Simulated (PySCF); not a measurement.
C3H3ClF4, SMILES F[C@H](CCl)C(F)(F)F.

Geometry: r2SCAN-D4/def2-SVP. The structure was generated by enumeration; whether it is a known compound was not checked. One conformer was computed; it need not be the lowest.

Two levels are set side by side: PBE/def2-TZVP (PySCF) and PBE0/def2-TZVP (PySCF). Same geometry, gas phase. Differences are taken from unrounded values.

```json
[
 {"quantity": "orbital gap (eV)", "PBE": "6.59"},
 {"quantity": "highest occupied level (eV)", "PBE": "-7.39"},
 {"quantity": "lowest empty level (eV)", "PBE": "-0.80"},
 {"quantity": "dipole moment (D)", "PBE": "2.80"}
]
```

### Question
These are the PBE values. What does PBE0 give? (The exact figures need the calculation; the answer reports its results.)

### Answer

| quantity | PBE0 | PBE minus PBE0 |
|---|---|---|
| orbital gap (eV) | 9.19 | -2.60 |
| highest occupied level (eV) | -8.86 | 1.47 |
| lowest empty level (eV) | 0.33 | -1.12 |
| dipole moment (D) | 2.99 | -0.19 |

PBE's occupied levels lie high since its potential decays too fast outside the molecule; exact exchange lowers them and widens the gap. Differences between two approximate levels are no errors against the true value.

Rough cost on one machine, each run with all the roots and properties that it gave: PBE0 against PBE within a factor of 2.
